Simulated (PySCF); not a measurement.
Computed data sheet: Mo(OCMe2)(CO)5, `CC(C)=[O]->[Mo](<-[C-]#[O+])(<-[C-]#[O+])(<-[C-]#[O+])(<-[C-]#[O+])<-[C-]#[O+]`

Species: Mo(OCMe2)(CO)5, C8H6MoO6 (singlet state).
Geometry (PBE0-D3(BJ)/def2-SVP, Å), atoms numbered from 1 in this order:
```xyz
21
C8H6MoO6 angstrom
Mo     0.5671   -0.4085   -1.3635
O      0.3466   -0.3243    0.8700
C     -0.3738    0.2373    1.6847
C     -0.1916   -0.0342    3.1427
C     -1.4490    1.1854    1.2579
H      0.0787    0.9007    3.6605
H     -1.1428   -0.3731    3.5837
H      0.5895   -0.7873    3.2999
H     -2.2555    0.6068    0.7781
H     -1.0572    1.8721    0.4933
H     -1.8721    1.7510    2.0974
C      0.8457   -0.5833   -3.3004
O      1.0056   -0.6882   -4.4365
C      2.6027   -0.4739   -1.1021
O      3.7427   -0.5105   -1.0193
C     -1.4337   -0.3468   -1.7354
O     -2.5469   -0.3107   -2.0119
C      0.6711    1.6141   -1.5893
O      0.7340    2.7442   -1.7759
C      0.4918   -2.4557   -1.2377
O      0.4603   -3.5990   -1.2258
```

PBE0-D3(BJ)/def2-SVP geometry optimisation, gas phase, def2 core potentials past Kr (PySCF):

```
Point group                  : C1
Rotational constants A, B, C : 0.563, 0.392, 0.380 GHz
```

From CAM-B3LYP/def2-SVPD ground state and vertical TDDFT (core frozen in the response) (PySCF):

```
Dipole moment                                          : 7.78 D
HOMO energy                                            : -7.27 eV
LUMO energy                                            : -0.83 eV
HOMO–LUMO gap                                          : 6.44 eV
Lowest singlet excitation                              : 3.15 eV (394 nm, f = 0.020)
Strongest line among the 10 lowest singlet transitions : S9 at 4.09 eV (303 nm, f = 0.065)
Lowest triplet excitation (Tamm–Dancoff)               : 2.68 eV
Static isotropic polarisability                        : 169.6 au
```

PBE0/pcSseg-1 (def2-TZVP on Mo) ground state and GIAO shieldings (PySCF):

```
Lowest Mulliken atomic charge                       : -0.47 e on O2
Highest Mulliken atomic charge                      : +0.35 e on C12
13C chemical shifts (computed TMS as zero) by class : 229.1 (C12), 226.0 (C3), 215.8 (C14/C16/C18/C20), 32.5 (C4/C5) ppm
1H chemical shifts (computed TMS as zero) by class  : 2.30 (H6/H7/H8/H9/H10/H11) ppm
Mayer bond orders between heavy atoms               : Mo1–O2 0.21, Mo1–C12 1.18, Mo1–C14 0.86, Mo1–C16 0.92, Mo1–C18 0.92, Mo1–C20 0.86, O2–C3 1.73, C3–C4 1.05, C3–C5 1.03, C12–O13 2.16, C14–O15 2.24, C16–O17 2.20, C18–O19 2.20, C20–O21 2.24
```

Monoisotopic mass from the formula: 295.9218 u.

The rotational constants make it an asymmetric top with κ = (2B − A − C)/(A − C) = -0.9, nearer the prolate limit (−1). With B = h/(8π²I), that is 505.379 GHz u Å² over I, the principal moments of inertia are 897.4, 1288.7 and 1331.5 u Å² (most abundant isotopes). The largest Löwdin shares of the HOMO are 0.53 on Mo1, 0.08 on C12, 0.08 on O13 and 0.05 on C16. 3 of the 10 computed singlets lie in the visible range (750 to 380 nm, 1.65 to 3.26 eV), with an oscillator strength of 0.040 in sum. In wavenumbers S1 is 25400 cm⁻¹ (1 eV = 8065.54 cm⁻¹). A dipole of 7.78 D is allowed in C1, and pure rotational transitions are dipole-allowed. S1 lies 3.29 eV below the HOMO–LUMO gap; its leading configuration is HOMO→LUMO, weight 0.85.

Atoms past krypton carry effective core potentials; spin–orbit coupling is left out. Atoms bound to Mo lack the heavy atom's spin–orbit term in their shielding, so their NMR values are less reliable. NMR classes are plain means over equivalent atoms (diastereotopic ones count apart unless rotation or inversion swaps them), as if these changed places fast; in this geometry the members of some classes differ.

For the NMR shielding job (PBE0/pcSseg-1 (def2-TZVP on Mo)), hardware: an Intel Xeon 6975P-C with 2 threads, shared host with 192 logical CPUs at a one-minute load of 52. Cost: 67 s wall, 2.6 min CPU (grids of density and orbitals included), 2.5 GiB resident at most.
